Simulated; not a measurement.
The numbers below are computed, except where a source is named.
Species: Cn I. Configuration: [Rn] 5f14 6d10 7s2 (a chosen configuration; the ground configuration is not known).

Code: a radial shooting solver on a logarithmic mesh with Libxc functionals. Model: scalar-relativistic Kohn-Sham, r2SCAN, spin-polarised, spherical densities, finite nucleus; meta-GGA in the generalised Kohn-Sham scheme; Fermi nuclear charge, rms radius 6.07 fm (estimated from 0.836 A^(1/3) + 0.57 fm).

Energy parts (hartree):
| part | energy |
|---|---|
| total | -46915.1857 |
| kinetic | 62086.9283 |
| electron-nucleus | -125042.0253 |
| Hartree | 16722.0015 |
| exchange-correlation | -682.0902 |

Orbitals (lengths in bohr, moments of r in powers of bohr):
orbital  occ.  eigenvalue (hartree)   <1/r>
1s          2             -7068.276   187.1
2s          2             -1440.363   44.20
2p          6             -1082.117   31.38
3s          2             -386.5167   15.75
3p          6             -290.7513   12.29
3d         10             -232.4280   11.04
4s          2             -110.5204   6.872
4p          6             -79.48582   5.591
4d         10             -57.20275   4.995
4f         14             -36.54296   4.628
5s          2             -28.51853   3.235
5p          6             -18.27747   2.650
5d         10             -10.15763   2.267
5f         14              -2.70565   1.829
6s          2              -5.05085   1.473
6p          6              -2.30013   1.125
6d         10              -0.30894  0.7476
7s          2              -0.35328  0.5246

The highest occupied level is 6d at -8.407 eV. The electron density at the nucleus is 4.052e+07 e/bohr^3 (large components only). Summed over all electrons, <r^2> = 77.53 bohr^2, which gives a Langevin (diamagnetic) susceptibility term of -61.4 x 10^-6 cm^3/mol. The density falls to 0.001 e/bohr^3 at r = 4.27 bohr.

The calculation behind this took 0.41 s on one thread of Arm Neoverse N1. The host was shared with other jobs, which can slow a run.
